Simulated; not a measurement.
Reactions of C3H7GaO (`C=C(O)[CH2][GaH2]`).

Isolated molecules relaxed with PBE0-D4/def2-TZVP; ΔE leaves out vibrations. CCSD(T)/CBS adds triple-zeta CCSD(T) − MP2 to the extrapolated MP2 energy (def2 sets, frozen cores). This one scheme is used for every species, atoms too. For atomizations the MP2-based limit and the directly extrapolated one differ by several kJ/mol either way, and by 10 to 25 for some Ge, Se and Sn compounds, so smaller differences from it don't rank the levels. No spin–orbit coupling; open shells (•) take unrestricted orbitals. Spin–orbit coupling would lower the free atoms: a little for C, O; clearly for Ga. Bonds to As, Ga, Se are less sure, by a few kJ/mol each and by 10 to 20 or more in all where they break to atoms, as the def2 sets lack core-valence functions. Scalar relativity is left out up to krypton. Each species was taken in one conformer, which may not be the lowest. Close contacts that the SMILES don't draw, and that count in the energies: Ga···O 2.39 Å in `C=C(O)[CH2][GaH2]`; Ga···S 2.69 Å in `C=C(S)[CH2][GaH2]`.

Question: Order these by ΔE at CCSD(T)/CBS, lowest first. (Best estimate.)
A. `C=C(O)[CH2][GaH2]` → 3 C• + Ga• + 7 H• + O•
B. `C=C(O)[CH2][GaH2]` + HCl → `C=C(O)CCl` + `[GaH3]`
C. `C=C(O)[CH2][GaH2]` + H₂S → `C=C(S)[CH2][GaH2]` + H₂O
D. `C=C(O)[CH2][GaH2]` + `B[AsH]N` → `B[As](N)[GaH2]` + `C=C(C)O`
E. `C=C(O)[CH2][GaH2]` + H₂ → `C=C[CH2][GaH2]` + H₂O
F. `C=C(O)[CH2][GaH2]` + `[SiH3]P` → `C=C(O)[SiH2]P` + `[CH3][GaH2]`
G. `C=C(O)[CH2][GaH2]` + `CCS` → `CC[S][GaH2]` + `C=C(C)O`
H. `C=C(O)[CH2][GaH2]` + H₂Se → `[GaH2][SeH]` + `C=C(C)O`

Answer: H (-1.21 eV), G (-1.05 eV), D (-0.94 eV), E (-0.72 eV), C (-0.19 eV), F (-0.07 eV), B (+0.82 eV), A (+45.70 eV).

Largest T1 diagnostic: 0.016, for `B[As](N)[GaH2]`.

Wall-clock times of runs on species here (2 to 12 atoms): PBE0-D4/def2-TZVP relaxation (19 runs), 0.15 to 95 s each; PBE0-D4/def2-TZVP vibrational analysis (18 runs), 0.15 s to 3.7 min each. They ran on 2 to 4 threads of various AMD EPYC, Arm Neoverse and Intel Xeon processors (where recorded). Some hosts were shared with other jobs. The program was a development build.
